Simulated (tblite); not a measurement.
**Question.** Write a Z-matrix for `C=C[PH2+]C(C)(C)C` as optimised with GFN2-xTB. (Charge +1.)

**Answer.** 
Z-matrix in Å and degrees, rows numbered from 1:
```
C 
C   1  1.3279
P   2  1.7868  1  122.68
C   3  1.8507  2  115.64  1   109.36
C   4  1.5282  3  106.62  2   178.38
C   4  1.5276  3  107.34  2   -61.89
C   4  1.5280  3  107.73  2    58.52
H   1  1.0793  2  122.47  3     0.77
H   1  1.0780  2  121.29  3  -179.46
H   2  1.0841  1  122.12  3   179.40
H   3  1.3764  2  108.32  1   -14.10
H   3  1.3782  2  108.44  1  -128.07
H   5  1.0895  4  111.43  3    60.09
H   5  1.0879  4  109.40  3   179.17
H   5  1.0892  4  111.48  3   -61.76
H   6  1.0876  4  109.58  3  -179.25
H   6  1.0898  4  111.34  3   -60.11
H   6  1.0896  4  111.33  3    61.55
H   7  1.0891  4  111.45  3   -63.78
H   7  1.0899  4  111.31  3    58.21
H   7  1.0879  4  109.45  3   177.21
```

C2 (alkene CH carbon) is planar (angles 122.7°, 122.1° and 115.2°, sum 360.0°, 0.00 Å off the plane of its three neighbours). Of the pairs four or more bonds apart, C2···H19 is among the closest relative to their van der Waals radii: 3.04 Å, 105 % of the sum of Bondi's values. The C–P distances run from 1.787 Å (C2–P3, drawn single) to 1.851 Å (P3–C4, drawn single), a spread of 0.064 Å. P3 (phosphonium phosphorus) is distorted tetrahedral (angles from 105.5° to 115.6°).

Computed geometry: GFN2-xTB, gas phase.

Point group: C1 (no symmetry element, even within 0.4 Å). Its GFN2-xTB frequencies are all real (lowest 46 cm⁻¹). Torsions: C1–C2–P3–C4 109°. 2 starts were optimised and ended at 0.00 and 0.03 kcal/mol (GFN2-xTB); the lowest of these is shown.

One conformer stands for the species.

Wall time of the runs with 21 atoms in the input: GFN2-xTB harmonic vibrations run, 0.84 s; GFN2-xTB geometry optimisation, 1.2 s. They ran on one thread of Intel Xeon Platinum 8375C. This isn't a like-for-like benchmark. The hosts were shared, so the times are rough.
